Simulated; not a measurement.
Reactions of AlBFH4NO (`OB(F)[NH][AlH2]`).

Gas-phase electronic energies from the program, PBE0-D4/def2-TZVP geometries. CBS: MP2 limit from def2 TZ/QZ plus the TZ coupled-cluster correction, frozen cores. This one scheme is used for every species, atoms too. DFT in def2-TZVPP. Open shells (•) are unrestricted, without spin–orbit coupling. Spin–orbit coupling would lower the free atoms: a little for Al, B, F, O. For Ge, Se outer-core shells are correlated without core-valence functions, so the limit isn't a true one: a few kJ/mol of doubt a bond, and 10 to 20 or more in all where bonds break to atoms. Scalar relativity is left out up to krypton. One conformer a species, not always the lowest. Close contacts that the SMILES don't draw, and that count in the energies: Al···S 2.51 Å in `N=CS[CH2][AlH2]`.

```json
{"reaction": "`OB(F)[NH][AlH2]` + `CC(C)O[SiH3]` → `CC(C)OB(O)F` + `[AlH2][NH][SiH3]`", "PBE-D4 (eV)": "0.04", "CCSD(T)/CBS(def2) (eV)": "0.04"}
{"reaction": "`OB(F)[NH][AlH2]` + `[SiH3][SeH]` → `[AlH2][Se][SiH3]` + `NB(O)F`", "PBE-D4 (eV)": "-0.36", "CCSD(T)/CBS(def2) (eV)": "-0.32"}
{"reaction": "`OB(F)[NH][AlH2]` → Al• + B• + F• + 4 H• + N• + O•", "PBE-D4 (eV)": "36.53", "CCSD(T)/CBS(def2) (eV)": "36.01"}
{"reaction": "`OB(F)[NH][AlH2]` + HCl → `[AlH2][Cl]` + `NB(O)F`", "PBE-D4 (eV)": "-0.67", "CCSD(T)/CBS(def2) (eV)": "-0.67"}
{"reaction": "`OB(F)[NH][AlH2]` + `[CH3][AlH][AlH][F]` → `O[B](F)[AlH][F]` + `[CH3][AlH][NH][AlH2]`", "PBE-D4 (eV)": "0.31", "CCSD(T)/CBS(def2) (eV)": "0.29"}
{"reaction": "`OB(F)[NH][AlH2]` + `[SiH3][GeH2][SiH3]` → `O[B](F)[GeH2][SiH3]` + `[AlH2][NH][SiH3]`", "PBE-D4 (eV)": "0.84", "CCSD(T)/CBS(def2) (eV)": "0.78"}
{"reaction": "`OB(F)[NH][AlH2]` + `[SH][GeH3]` → `[AlH2][SH]` + `OB(F)[NH][GeH3]`", "PBE-D4 (eV)": "0.14", "CCSD(T)/CBS(def2) (eV)": "0.10"}
{"reaction": "`OB(F)[NH][AlH2]` + `CN(C)C` → `CN(C)B(O)F` + `C[NH][AlH2]`", "PBE-D4 (eV)": "0.19", "CCSD(T)/CBS(def2) (eV)": "0.26"}
{"reaction": "`OB(F)[NH][AlH2]` + `CSC=N` → `N=CS[CH2][AlH2]` + `NB(O)F`", "PBE-D4 (eV)": "0.90", "CCSD(T)/CBS(def2) (eV)": "1.04"}
{"reaction": "`OB(F)[NH][AlH2]` + CH₃SH → `CSB(O)F` + `[NH2][AlH2]`", "PBE-D4 (eV)": "0.28", "CCSD(T)/CBS(def2) (eV)": "0.37"}
```

Largest T1 diagnostic: 0.018, for Al•.

Wall-clock times of runs on species here (2 to 15 atoms): PBE-D4/def2-TZVPP single point (25 runs), 0.25 to 15 s each on 2 to 4 threads, plus one NVIDIA H100 GPU for 2 of the runs; PBE0-D4/def2-TZVPP single point (25 runs), 0.2 to 15 s each on 2 to 4 threads, plus one NVIDIA H100 GPU for 2 of the runs; CCSD(T)/def2-TZVPP single point (25 runs), 0.25 s to 17 min each on 2 to 4 threads, plus one NVIDIA H100 GPU for 2 of the runs; PBE0-D4/def2-TZVP vibrational analysis (21 runs), 1.5 s to 4.1 min each on 2 to 4 threads, plus one NVIDIA H100 GPU for one of the runs. They ran on various AMD EPYC, Arm Neoverse and Intel Xeon processors (where recorded). Some hosts and some GPUs were shared, so the times are rough. The program was a development build.
